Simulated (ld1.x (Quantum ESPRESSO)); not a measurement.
## Logarithmic derivatives: B (Z = 5), RRKJ

ld1.x (Quantum ESPRESSO) 7.5 input, shortened:

```
&input
   title='B', zed=5., rel=2, dft='PBESOL', iswitch=3,
   config='[He] 2s1.75 2p1.25 3d-2', rel_dist='average'
 /
 &inputp
   pseudotype=2, tm=.false., rho0=0.02, lloc=0,
   nlcc=.true., new_core_ps=.true.
 /
3
2P  2  1   1.25   0.00  4.00  4.00  0.0
3D  3  2  -2.00   0.35  4.40  4.40  0.0
2S  1  0   1.75   0.00  1.60  1.60  0.0
 &test
   configts(1)='2s1.75 2p1.25'
 /
```

Open shells are filled in proportion to 2j + 1 (rel_dist='average').

The phase is arctan(r·u′/u) with u = r·R(r), unwrapped; energies in Ry, scanned from -3 to 5 Ry. A pole is an energy at which the radial function vanishes at the test radius. The pseudo phase is shifted by a multiple of π to meet the all-electron one at the reference energy, and phase errors are pseudo minus all-electron; the curves can meet again beyond the range given. Levels narrower than the energy grid can be missing from the lists of poles.

| channel | radius (bohr) | reference energy (Ry) | poles, all-electron | poles, pseudo | unbroken range about the reference energy with phases within 0.05 rad | phase error 1 Ry above the reference energy (rad) |
| --- | --- | --- | --- | --- | --- | --- |
| s | 4.76 | -0.70 | -0.67, 0.97, 3.46 | -0.67, 0.97, 3.39 | below 1.9 | -0.008 |
| p1/2 | 4.76 | -0.27 | -0.22, 1.15, 3.42 | -0.22, 1.40, 4.37 | below 0.2 | +0.128 |
| p3/2 | 4.76 | -0.27 | -0.22, 1.15, 3.42 | -0.22, 1.40, 4.37 | below 0.2 | +0.128 |
| d3/2 | 4.76 | 0.35 | 0.89, 2.73 | 0.90, 2.45, 4.64 | below 1.5 | +0.024 |
| d5/2 | 4.76 | 0.35 | 0.89, 2.73 | 0.90, 2.44, 4.64 | below 1.5 | +0.023 |

Phases in the d5/2 channel:

```
E (Ry)  all-electron  pseudo
 -3.00         1.452   1.452
 -2.76         1.448   1.447
 -2.52         1.442   1.442
 -2.28         1.436   1.436
 -2.04         1.429   1.429
 -1.80         1.420   1.420
 -1.56         1.410   1.410
 -1.32         1.398   1.397
 -1.08         1.382   1.382
 -0.84         1.361   1.360
 -0.60         1.330   1.330
 -0.36         1.283   1.283
 -0.12         1.196   1.196
  0.12         0.966   0.966
  0.36        -0.195  -0.195
  0.60        -1.303  -1.301
  0.84        -1.540  -1.537
  1.08        -1.666  -1.659
  1.32        -1.812  -1.792
  1.56        -2.241  -2.143
  1.80        -4.022  -3.960
  2.04        -4.484  -4.509
  2.28        -4.608  -4.651
  2.52        -4.672  -4.739
  2.76        -4.718  -4.848
  3.00        -4.759  -5.181
  3.24        -4.805  -7.244
  3.48        -4.874  -7.645
  3.72        -5.026  -7.740
  3.96        -5.823  -7.786
  4.20        -7.409  -7.816
  4.44        -7.660  -7.838
  4.68        -7.744  -7.857
  4.92        -7.789  -7.874
```

Time and hardware: the calculation behind this took 0.98 s (wall time) on one thread (processor not recorded).
